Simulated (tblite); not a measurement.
Parent: `[CH3:1][NH:2][c:3]1[cH:4][cH:5][s:6][c:7]1[CH3:8]` with C1–N2–C3–C4 24°, C6H9NS.

The geometries are computed with GFN2-xTB (gas phase). One conformer each, not checked by frequencies here.

```tsv
coordinate of the parent	value
C1–N2	1.445 Å
N2–C3	1.389 Å
C3–C4	1.423 Å
C4–C5	1.355 Å
C5–S6	1.717 Å
S6–C7	1.736 Å
C7–C8	1.491 Å
C3–C7	1.372 Å
C1–N2–C3	119.5°
N2–C3–C4	124.6°
N2–C3–C7	123.0°
C4–C3–C7	112.3°
C3–C4–C5	112.9°
C4–C5–S6	112.2°
C5–S6–C7	91.4°
S6–C7–C8	120.9°
C3–C7–S6	111.2°
C3–C7–C8	127.8°
```

**Question.** How does the shared frame change in `[CH3:1][c:2]1[s:3][cH:4][cH:5][c:6]1[NH2:7]`, C5H7NS? Atoms pair as N2 = N7, C3 = C6, C4 = C5, C5 = C4, S6 = S3, C7 = C2, C8 = C1 (parent first).

**Answer.** 
```
  parent  relative  value in the relative  change
   N2–C3     N7–C6                1.391 Å  +0.002
   C3–C4     C6–C5                1.422 Å  -0.001
   C4–C5     C5–C4                1.354 Å  -0.001
   C5–S6     C4–S3                1.718 Å  +0.001
   S6–C7     S3–C2                1.737 Å  +0.001
   C7–C8     C2–C1                1.491 Å   0.000
   C3–C7     C6–C2                1.368 Å  -0.004
N2–C3–C4  N7–C6–C5                 122.9°    -1.7
N2–C3–C7  N7–C6–C2                 124.4°    +1.4
C4–C3–C7  C5–C6–C2                 112.6°    +0.3
C3–C4–C5  C6–C5–C4                 112.8°    -0.1
C4–C5–S6  C5–C4–S3                 112.1°    -0.1
C5–S6–C7  C4–S3–C2                  91.5°    +0.1
S6–C7–C8  S3–C2–C1                 121.2°    +0.3
C3–C7–S6  C6–C2–S3                 111.0°    -0.2
C3–C7–C8  C6–C2–C1                 127.8°     0.0
```

Of the parent's bonds, C3–C7 changes most (-0.004 Å).

**Question.** How does the shared frame change in `[CH3:1][c:2]1[s:3][cH:4][cH:5][c:6]1[NH:7][SiH3:8]` with C5–C6–N7–Si8 1°, C5H9NSSi? Atoms pair as N2 = N7, C3 = C6, C4 = C5, C5 = C4, S6 = S3, C7 = C2, C8 = C1 (parent first).

**Answer.** 
```
  parent  relative  value in the relative  change
   N2–C3     N7–C6                1.381 Å  -0.008
   C3–C4     C6–C5                1.422 Å  -0.001
   C4–C5     C5–C4                1.354 Å  -0.001
   C5–S6     C4–S3                1.718 Å  +0.001
   S6–C7     S3–C2                1.736 Å   0.000
   C7–C8     C2–C1                1.492 Å  +0.001
   C3–C7     C6–C2                1.370 Å  -0.002
N2–C3–C4  N7–C6–C5                 123.6°    -1.0
N2–C3–C7  N7–C6–C2                 123.9°    +0.9
C4–C3–C7  C5–C6–C2                 112.5°    +0.2
C3–C4–C5  C6–C5–C4                 112.9°     0.0
C4–C5–S6  C5–C4–S3                 112.1°    -0.1
C5–S6–C7  C4–S3–C2                  91.4°     0.0
S6–C7–C8  S3–C2–C1                 120.9°     0.0
C3–C7–S6  C6–C2–S3                 111.1°    -0.1
C3–C7–C8  C6–C2–C1                 128.1°    +0.3
```

Of the parent's bonds, N2–C3 changes most (-0.008 Å). Bonds of the relative outside the shared frame: N7–Si8 1.726 Å. Point group C1 → Cs.

**Question.** How does the shared frame change in `[CH3:1][NH:2][c:3]1[cH:4][cH:5][s:6][c:7]1[S:8][CH3:9]` with C1–N2–C3–C4 28°, S6–C7–S8–C9 80°, C6H9NS2? Atoms pair as C1 = C1, N2 = N2, C3 = C3, C4 = C4, C5 = C5, S6 = S6, C7 = C7 (parent first).

**Answer.** 
```csv
parent,relative,value in the relative,change
C1–N2,C1–N2,1.443 Å,-0.002
N2–C3,N2–C3,1.374 Å,-0.015
C3–C4,C3–C4,1.423 Å,0.000
C4–C5,C4–C5,1.355 Å,0.000
C5–S6,C5–S6,1.714 Å,-0.003
S6–C7,S6–C7,1.745 Å,+0.009
C3–C7,C3–C7,1.376 Å,+0.004
C1–N2–C3,C1–N2–C3,120.8°,+1.3
N2–C3–C4,N2–C3–C4,125.5°,+0.9
N2–C3–C7,N2–C3–C7,122.9°,-0.1
C4–C3–C7,C4–C3–C7,111.5°,-0.8
C3–C4–C5,C3–C4–C5,113.0°,+0.1
C4–C5–S6,C4–C5–S6,113.0°,+0.8
C5–S6–C7,C5–S6–C7,90.5°,-0.9
C3–C7–S6,C3–C7–S6,112.0°,+0.8
```

Of the parent's bonds, N2–C3 changes most (-0.015 Å). Bonds of the relative outside the shared frame: C7–S8 1.752, S8–C9 1.826 Å. Point group C1 → C1.

**Question.** How does the shared frame change in `[CH3:1][NH:2][c:3]1[cH:4][cH:5][s:6][c:7]1[NH:8][CH3:9]` with C1–N2–C3–C4 -52°, S6–C7–N8–C9 -9°, C6H10N2S? Atoms pair as C1 = C1, N2 = N2, C3 = C3, C4 = C4, C5 = C5, S6 = S6, C7 = C7 (parent first).

**Answer.** 
```
  parent  relative  value in the relative  change
   C1–N2     C1–N2                1.448 Å  +0.003
   N2–C3     N2–C3                1.399 Å  +0.010
   C3–C4     C3–C4                1.420 Å  -0.003
   C4–C5     C4–C5                1.354 Å  -0.001
   C5–S6     C5–S6                1.722 Å  +0.005
   S6–C7     S6–C7                1.746 Å  +0.010
   C3–C7     C3–C7                1.373 Å  +0.001
C1–N2–C3  C1–N2–C3                 118.0°    -1.5
N2–C3–C4  N2–C3–C4                 124.1°    -0.5
N2–C3–C7  N2–C3–C7                 123.6°    +0.6
C4–C3–C7  C4–C3–C7                 112.2°    -0.1
C3–C4–C5  C3–C4–C5                 113.3°    +0.4
C4–C5–S6  C4–C5–S6                 112.3°    +0.1
C5–S6–C7  C5–S6–C7                  91.0°    -0.4
C3–C7–S6  C3–C7–S6                 111.3°    +0.1
```

Of the parent's bonds, N2–C3 and S6–C7 change most and about equally (+0.010 Å). Bonds of the relative outside the shared frame: C7–N8 1.394, N8–C9 1.445 Å. Point group C1 → C1.

Run times: 5 timed runs behind this (GFN2-xTB geometry optimisation; inputs of 14 to 19 atoms) took 0.23 to 1.6 s of wall time each (median 1.1 s), on one thread of Arm Neoverse V1 or Arm Neoverse V2. The hosts were shared, so the times are rough.
